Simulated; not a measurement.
Basis-set extrapolation for C₃H₄BFO₂ (`COB1OC=C1F`) (PBE0-D4/def2-TZVP geometry, frozen core). Multiplicity 1, RHF reference.

```
                      def2-TZVPP   def2-QZVPP
                 HF  -389.946993  -389.964556
    MP2 correlation    -1.275290    -1.373865
CCSD(T) correlation    -1.353969      not run
```

Energies in hartree. Use E(X) = E(∞) + A·exp(−7.88·√X) for Hartree–Fock and E(X) = E(∞) + B·X^(−2.97) for correlation, with X = 3 and 4, and add CCSD(T) minus MP2 of the smaller set to the MP2 limit.

What is the CCSD(T) energy at the basis-set limit?

HF limit: -389.964556 + (-0.017563) × 0.13774 = -389.96698. MP2 limit: -1.373865 + (-0.098575) × 0.74074 = -1.44688. Higher-order term: -1.353969 − (-1.275290) = -0.07868. Total: -391.49254 hartree, 503.0 kJ/mol below CCSD(T)/def2-TZVPP.

Wall-clock times of runs on this molecule (11 atoms): PBE0-D4/def2-TZVPP single point, 1.9 s; PBE0-D4/def2-TZVP vibrational analysis, 1.9 min. They ran on 4 threads (processor not recorded). The program was a development build.
